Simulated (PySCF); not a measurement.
PySCF job for GaH, SMILES [GaH] (connectivity only; charge and spin as stated), neutral, multiplicity 1, ωB97X/def2-TZVPD. Geometry optimised at PBE0-D3(BJ)/def2-TZVPD.

```python
import numpy as np
from pyscf import gto, scf, dft, lo
from pyscf.data import radii
from pyscf.prop.polarizability import rks as pol

mol = gto.M(
    atom='''
    Ga    0.00000000    0.00000000   -0.05254141
    H     0.00000000    0.00000000    1.62878376
    ''',
    basis='def2-TZVPD',
    charge=0,
    spin=0,
    symmetry=True,
    symmetry_subgroup='C2v',
    max_memory=1600,
    verbose=4,
)
mf = dft.RKS(mol, xc='wb97x').density_fit(auxbasis='def2-universal-jkfit')
mf.grids.level = 3
mf.conv_tol = 1e-10
mf.max_cycle = 100
mf.kernel()
mf.analyze()

# [left out here: the lines that compute and print the populations, bond orders and multipoles]
```

Log of the run:

```
PySCF version 2.14.0

[INPUT] verbose = 4
[INPUT] num. atoms = 2
[INPUT] num. electrons = 32
[INPUT] charge = 0
[INPUT] spin (= nelec alpha-beta = 2S) = 0
[INPUT] symmetry True subgroup C2v
[INPUT] Mole.unit = angstrom
[INPUT] Symbol           X                Y                Z      unit          X                Y                Z       unit  Magmom
[INPUT]  1 Ga     0.000000000000   0.000000000000  -0.052541410000 AA    0.000000000000   0.000000000000  -0.099288875098 Bohr   0.0
[INPUT]  2 H      0.000000000000   0.000000000000   1.628783760000 AA    0.000000000000   0.000000000000   3.077955222539 Bohr   0.0

nuclear repulsion = 9.75688333894389
point group symmetry = Coov, use subgroup C2v
symmetry origin: [0.00000000e+00 0.00000000e+00 2.95269706e-09]
symmetry axis x: [1. 0. 0.]
symmetry axis y: [0. 1. 0.]
symmetry axis z: [0. 0. 1.]
num. orbitals of irrep A1 = 29
num. orbitals of irrep A2 = 6
num. orbitals of irrep B1 = 14
num. orbitals of irrep B2 = 14
number of shells = 23
number of NR pGTOs = 117
number of NR cGTOs = 63
basis = def2-TZVPD
ecp = {}


[settings echo left out]
init E= -1924.75777250532
HOMO (A1) = -0.20052149788904  LUMO (B1) = -0.0220383861575848  gap/eV = 4.85677
cycle= 1 E= -1925.42573845555  delta_E= -0.668  |g|= 0.591  |ddm|= 0.947
HOMO (A1) = -0.300267926181151  LUMO (B2) = -0.0123712567999266  gap/eV = 7.83407
cycle= 2 E= -1925.42906352431  delta_E= -0.00333  |g|= 0.66  |ddm|= 0.565
HOMO (A1) = -0.295817951285116  LUMO (B2) = 0.000942585697532028  gap/eV = 8.07527
cycle= 3 E= -1925.45926542881  delta_E= -0.0302  |g|= 0.0162  |ddm|= 0.271
HOMO (A1) = -0.299094989491609  LUMO (B2) = 0.00486627073818857  gap/eV = 8.27121
cycle= 4 E= -1925.45937989636  delta_E= -0.000114  |g|= 0.0048  |ddm|= 0.0303
HOMO (A1) = -0.299167641073177  LUMO (B2) = 0.00501694574917444  gap/eV = 8.27728
cycle= 5 E= -1925.45939190473  delta_E= -1.2e-05  |g|= 0.000848  |ddm|= 0.0143
HOMO (A1) = -0.299145819327876  LUMO (B2) = 0.00501985472259614  gap/eV = 8.27677
cycle= 6 E= -1925.45939268659  delta_E= -7.82e-07  |g|= 0.000231  |ddm|= 0.00441
HOMO (A1) = -0.299134970719832  LUMO (B1) = 0.00501447027698987  gap/eV = 8.27633
cycle= 7 E= -1925.45939274226  delta_E= -5.57e-08  |g|= 4.98e-05  |ddm|= 0.00143
HOMO (A1) = -0.299139892151895  LUMO (B1) = 0.00500846400827903  gap/eV = 8.27630
cycle= 8 E= -1925.45939274576  delta_E= -3.5e-09  |g|= 7.52e-06  |ddm|= 0.00044
HOMO (A1) = -0.299140138761942  LUMO (B1) = 0.00500777584053402  gap/eV = 8.27629
cycle= 9 E= -1925.45939274586  delta_E= -1.02e-10  |g|= 9.78e-07  |ddm|= 9.88e-05
HOMO (A1) = -0.299140287624127  LUMO (B2) = 0.00500754028035288  gap/eV = 8.27628
cycle= 10 E= -1925.45939274586  delta_E= 4.55e-13  |g|= 1.54e-07  |ddm|= 1.04e-05
HOMO (A1) = -0.299140292480425  LUMO (B2) = 0.00500751372260311  gap/eV = 8.27628
Extra cycle  E= -1925.45939274587  delta_E= -6.14e-12  |g|= 6.9e-08  |ddm|= 6.81e-07
converged SCF energy = -1925.45939274587
**** SCF Summaries ****
Total Energy =                       -1925.459392745866353
Nuclear Repulsion Energy =               9.756883338943890
One-electron Energy =                -2703.741028446424934
Two-electron Energy =                  768.524752361614674
Two-electron Coulomb Energy =          843.939560003004999
DFT Exchange-Correlation Energy =      -75.414807641390311
HOMO-LUMO gap [eV] =                     8.276283361726753
Wave-function symmetry = A1
occupancy for each irrep:     A1   A2   B1   B2
                               9    1    3    3
**** MO energy ****
MO #1 (A1 #1), energy= -372.374720524566 occ= 2
MO #2 (A1 #2), energy= -45.9422460389953 occ= 2
MO #3 (B1 #1), energy= -40.6957900878058 occ= 2
MO #4 (B2 #1), energy= -40.6957900878058 occ= 2
MO #5 (A1 #3), energy= -40.6922859556699 occ= 2
MO #6 (A1 #4), energy= -5.59189439195504 occ= 2
MO #7 (B1 #2), energy= -3.88063033712358 occ= 2
MO #8 (B2 #2), energy= -3.88063033712358 occ= 2
MO #9 (A1 #5), energy= -3.86949129218198 occ= 2
MO #10 (A1 #6), energy= -0.940594208732577 occ= 2
MO #11 (A2 #1), energy= -0.940594182961 occ= 2
MO #12 (B1 #3), energy= -0.931394131592362 occ= 2
MO #13 (B2 #3), energy= -0.931394131592362 occ= 2
MO #14 (A1 #7), energy= -0.930734584063373 occ= 2
MO #15 (A1 #8), energy= -0.497490034666571 occ= 2
MO #16 (A1 #9), energy= -0.299140292480425 occ= 2
MO #17 (B1 #4), energy= 0.005007513722604 occ= 0
MO #18 (B2 #4), energy= 0.00500751372260311 occ= 0
MO #19 (A1 #10), energy= 0.0707658246511382 occ= 0
MO #20 (A1 #11), energy= 0.11098760622402 occ= 0
MO #21 (B1 #5), energy= 0.130311754763739 occ= 0
MO #22 (B2 #5), energy= 0.130311754763738 occ= 0
MO #23 (A2 #2), energy= 0.13077911453 occ= 0
MO #24 (A1 #12), energy= 0.130780177014343 occ= 0
MO #25 (A1 #13), energy= 0.176740059854031 occ= 0
MO #26 (A1 #14), energy= 0.224455582383908 occ= 0
MO #27 (B1 #6), energy= 0.304804542177274 occ= 0
MO #28 (B2 #6), energy= 0.304804542177268 occ= 0
MO #29 (B1 #7), energy= 0.336551513088875 occ= 0
MO #30 (B2 #7), energy= 0.336551513088879 occ= 0
MO #31 (A2 #3), energy= 0.356002616004945 occ= 0
MO #32 (A1 #15), energy= 0.356003172828927 occ= 0
MO #33 (A1 #16), energy= 0.367020050064641 occ= 0
MO #34 (B1 #8), energy= 0.38697576440039 occ= 0
MO #35 (B2 #8), energy= 0.386975764400392 occ= 0
MO #36 (A1 #17), energy= 0.425712780913472 occ= 0
MO #37 (A1 #18), energy= 0.580108779086961 occ= 0
MO #38 (A1 #19), energy= 0.62487517574539 occ= 0
MO #39 (B1 #9), energy= 0.98585763779466 occ= 0
MO #40 (B2 #9), energy= 0.985857637794659 occ= 0
MO #41 (A1 #20), energy= 0.993191742486 occ= 0
MO #42 (A2 #4), energy= 0.993192244548649 occ= 0
MO #43 (B1 #10), energy= 1.02376248600259 occ= 0
MO #44 (B2 #10), energy= 1.02376248600259 occ= 0
MO #45 (A1 #21), energy= 1.0366064489742 occ= 0
MO #46 (A2 #5), energy= 1.03660759413098 occ= 0
MO #47 (A1 #22), energy= 1.0545923796374 occ= 0
MO #48 (B1 #11), energy= 1.10123156965463 occ= 0
MO #49 (B2 #11), energy= 1.10123156965463 occ= 0
MO #50 (A1 #23), energy= 1.2335073719439 occ= 0
MO #51 (B1 #12), energy= 1.93136248838177 occ= 0
MO #52 (B2 #12), energy= 1.93136248838177 occ= 0
MO #53 (A1 #24), energy= 2.32965582488512 occ= 0
MO #54 (A2 #6), energy= 2.43439167472191 occ= 0
MO #55 (A1 #25), energy= 2.43439243849821 occ= 0
MO #56 (A1 #26), energy= 2.45212825942844 occ= 0
MO #57 (B1 #13), energy= 2.47008733636556 occ= 0
MO #58 (B2 #13), energy= 2.47008733636557 occ= 0
MO #59 (A1 #27), energy= 2.89917438736836 occ= 0
MO #60 (B1 #14), energy= 3.26803392557775 occ= 0
MO #61 (B2 #14), energy= 3.26803392557775 occ= 0
MO #62 (A1 #28), energy= 3.66657283258337 occ= 0
MO #63 (A1 #29), energy= 4.53691330002803 occ= 0
 ** Mulliken pop on meta-lowdin orthogonal AOs  **
 ** Mulliken pop  **
pop of  0 Ga 1s           1.99998
pop of  0 Ga 2s           1.99966
pop of  0 Ga 3s           1.99881
pop of  0 Ga 4s           1.85340
pop of  0 Ga 5s           0.00404
pop of  0 Ga 6s           0.00053
pop of  0 Ga 7s           0.00026
pop of  0 Ga 2px          1.99996
pop of  0 Ga 2py          1.99996
pop of  0 Ga 2pz          1.99996
pop of  0 Ga 3px          1.99981
pop of  0 Ga 3py          1.99981
pop of  0 Ga 3pz          1.99988
pop of  0 Ga 4px          0.00015
pop of  0 Ga 4py          0.00015
pop of  0 Ga 4pz          0.98028
pop of  0 Ga 5px          0.00006
pop of  0 Ga 5py          0.00006
pop of  0 Ga 5pz          0.00350
pop of  0 Ga 6px          0.00004
pop of  0 Ga 6py          0.00004
pop of  0 Ga 6pz          0.00021
pop of  0 Ga 3dxy         1.99934
pop of  0 Ga 3dyz         1.99922
pop of  0 Ga 3dz^2        1.99839
pop of  0 Ga 3dxz         1.99922
pop of  0 Ga 3dx2-y2      1.99934
pop of  0 Ga 4dxy         0.00039
pop of  0 Ga 4dyz         0.00036
pop of  0 Ga 4dz^2        0.00553
pop of  0 Ga 4dxz         0.00036
pop of  0 Ga 4dx2-y2      0.00039
pop of  0 Ga 5dxy         0.00023
pop of  0 Ga 5dyz         0.00028
pop of  0 Ga 5dz^2        0.00531
pop of  0 Ga 5dxz         0.00028
pop of  0 Ga 5dx2-y2      0.00023
pop of  0 Ga 6dxy         0.00001
pop of  0 Ga 6dyz         0.00001
pop of  0 Ga 6dz^2        0.00018
pop of  0 Ga 6dxz         0.00001
pop of  0 Ga 6dx2-y2      0.00001
pop of  0 Ga 7dxy         0.00003
pop of  0 Ga 7dyz         0.00004
pop of  0 Ga 7dz^2        0.00041
pop of  0 Ga 7dxz         0.00004
pop of  0 Ga 7dx2-y2      0.00003
pop of  0 Ga 4f-3         0.00000
pop of  0 Ga 4f-2         0.00000
pop of  0 Ga 4f-1         0.00001
pop of  0 Ga 4f+0         0.00020
pop of  0 Ga 4f+1         0.00001
pop of  0 Ga 4f+2         0.00000
pop of  0 Ga 4f+3         0.00000
pop of  1 H 1s            1.14506
pop of  1 H 2s            0.00099
pop of  1 H 3s            0.00147
pop of  1 H 2px           0.00005
pop of  1 H 2py           0.00005
pop of  1 H 2pz           0.00123
pop of  1 H 3px           0.00000
pop of  1 H 3py           0.00000
pop of  1 H 3pz           0.00073
 [note: PySCF takes these on meta-Lowdin orbitals]
 ** Mulliken atomic charges  **
charge of    0Ga =      0.14960
charge of    1H =     -0.14960
Dipole moment(X, Y, Z, Debye):  0.00000,  0.00000, -0.40675
Mulliken charges [ 0.2138 -0.2138] spin [0. 0.]
lowdin charges [ 0.3353 -0.3353] spin [0. 0.]
meta_lowdin charges [ 0.1496 -0.1496] spin [0. 0.]
IAO charges [ 0.2026 -0.2026] spin [0. 0.]
bond order Ga1-H2: Mayer 0.895, Wiberg (Lowdin) 1.386
dipole / D [ 0.      0.     -0.4067] traceless quadrupole (Buckingham) / D A [[ 3.7771  0.      0.    ]
 [ 0.      3.7771  0.    ]
 [ 0.      0.     -7.5542]]
ESP charges [ 0.1441 -0.1441]
Isotropic polarizability 41.3845669785
Polarizability anisotropy 14.7302123866
```

The run converged.

Cost: around 4 core-seconds (rough).
